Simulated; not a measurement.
Harmonic frequencies (cm⁻¹) at PBE0-D4/def2-TZVP from the program: 111, 139, 214, 278, 334, 439, 663, 726, 757, 819, 858, 912, 1258, 1437, 1446, 1578, 3046, 3133, 3149, 3591, 3685.

Each molecule was computed in one conformer, which needn't be the lowest.

Which molecule is it?
A. `C=CC[Te]`•
B. `C[Si](N)F`•
C. `C[N][SiH2]F`•
D. `[CH2][SiH](N)F`•

B.

Wall-clock times of runs on species here: PBE0-D4/def2-TZVP vibrational analysis (4 runs), 72 s to 2.5 min each. They ran on 4 threads of Arm Neoverse V1 or Arm Neoverse V2. Shared hosts; development build.
